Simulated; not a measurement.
Species: Cm21+. Configuration: [Xe] 4f14 5d7 (the NIST ground configuration).

Calculated with a radial shooting solver on a logarithmic mesh with Libxc functionals: scalar-relativistic Kohn-Sham, r2SCAN, spin-polarised, spherical densities, finite nucleus; open shells are filled with parallel spins first (spin-orbit coupling, left out, can overturn this in heavy ions); meta-GGA in the generalised Kohn-Sham scheme; Fermi nuclear charge, rms radius 5.8153 fm.

Energy parts (eV):
total: -844997.26
kinetic: 1011988.17
electron-nucleus: -2119519.34
Hartree: 275916.13
exchange-correlation: -13382.22

Orbitals (lengths in bohr, moments of r in powers of bohr; <r^-3> diverges for s and p1/2):
| orbital | occ. | eigenvalue (eV) | <r^4> | <r^-3> | <r> | <r^2> |
|---|---|---|---|---|---|---|
| 1s down | 1 | -129317.2 | 1.558e-07 | - | 0.01280 | 0.0002317 |
| 1s up | 1 | -129317.2 | 1.558e-07 | - | 0.01280 | 0.0002317 |
| 2s up | 1 | -25006.82 | 0.00002087 | - | 0.05370 | 0.003440 |
| 2s down | 1 | -25005.52 | 0.00002087 | - | 0.05370 | 0.003440 |
| 2p up | 3 | -20546.37 | 0.00001987 | 57080 | 0.05065 | 0.003149 |
| 2p down | 3 | -20545.26 | 0.00001987 | 57080 | 0.05065 | 0.003149 |
| 3s up | 1 | -6767.838 | 0.0007319 | - | 0.1385 | 0.02201 |
| 3s down | 1 | -6767.568 | 0.0007317 | - | 0.1385 | 0.02200 |
| 3p up | 3 | -5537.848 | 0.0009027 | 14120 | 0.1438 | 0.02401 |
| 3p down | 3 | -5537.489 | 0.0009024 | 14120 | 0.1437 | 0.02400 |
| 3d up | 5 | -4536.204 | 0.0007019 | 1503 | 0.1311 | 0.02008 |
| 3d down | 5 | -4535.359 | 0.0007019 | 1502 | 0.1311 | 0.02008 |
| 4s up | 1 | -2117.473 | 0.01431 | - | 0.2981 | 0.1002 |
| 4s down | 1 | -2116.530 | 0.01432 | - | 0.2982 | 0.1003 |
| 4p up | 3 | -1713.689 | 0.02016 | 3826 | 0.3223 | 0.1179 |
| 4p down | 3 | -1712.958 | 0.02015 | 3821 | 0.3223 | 0.1179 |
| 4d up | 5 | -1329.680 | 0.02481 | 376.1 | 0.3331 | 0.1275 |
| 4d down | 5 | -1328.714 | 0.02474 | 375.8 | 0.3331 | 0.1274 |
| 4f up | 7 | -933.4031 | 0.02583 | 86.00 | 0.3242 | 0.1221 |
| 4f down | 7 | -932.2808 | 0.02565 | 86.06 | 0.3240 | 0.1219 |
| 5s up | 1 | -819.1821 | 0.2198 | - | 0.5997 | 0.4005 |
| 5s down | 1 | -814.4768 | 0.2183 | - | 0.5983 | 0.3988 |
| 5p up | 3 | -685.2336 | 0.3300 | 1039 | 0.6623 | 0.4895 |
| 5p down | 3 | -679.7871 | 0.3291 | 1047 | 0.6613 | 0.4884 |
| 5d up | 5 | -545.5561 | 0.5036 | 95.51 | 0.7306 | 0.5992 |
| 5d down | 2 | -539.8775 | 0.5058 | 95.87 | 0.7306 | 0.5996 |
| 6s up | 0 | -416.7839 | 2.127 | - | 1.067 | 1.263 |
| 6s down | 0 | -413.1854 | 2.172 | - | 1.073 | 1.277 |
| 6p up | 0 | -362.2126 | 3.184 | 393.2 | 1.179 | 1.545 |
| 6p down | 0 | -359.4631 | 3.263 | 385.0 | 1.187 | 1.566 |

The highest occupied level is 5d down at -539.88 eV. The electron density at the nucleus is 9.644e+06 e/bohr^3 (large components only). The spin density at the nucleus is -90.3 e/bohr^3 (1s -1.6, 2s -38.9, 3s 12.8, 4s 58.6, 5s -121.1). The density falls to 0.001 e/bohr^3 at r = 1.71 bohr. Spin moment in Bohr magnetons: 3. For comparison, the ionisation energy in NIST's Atomic Spectra Database is 550 eV (theoretical). In exact Kohn-Sham theory the highest level is minus the ionisation energy, but local and semilocal functionals leave it too shallow, through self-interaction and a potential that decays too fast; potentials with the right tail come closer. Summed over all electrons, <r^2> = 12.23 bohr^2, which gives a Langevin (diamagnetic) susceptibility term of -9.69 x 10^-6 cm^3/mol.

Run time: the run behind this took 0.27 s of wall time on one thread (processor not recorded).
